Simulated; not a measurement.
The gradient vanishes at this geometry of HfBr3 (point group D3h).

```xyz
4

Hf    -0.0016     0.0015     0.0031
Br    -1.9580    -1.5280    -0.2528
Br    -0.0463     2.2707    -1.0365
Br     2.0060    -0.7443     1.2862
```
Charge 0, spin multiplicity 2.

**Question.** Minimum or saddle, according to B3LYP (VWN5)/def2-TZVP with def2 ECPs, unrestricted as run?

**Answer.** Minimum. Vibrational wavenumbers (cm⁻¹): 42, 55, 55, 219, 266, 266. No other multiplicity that converged ends lower. At this point <S²> = 0.75. Spin–orbit coupling is left out, which matters for heavy atoms.
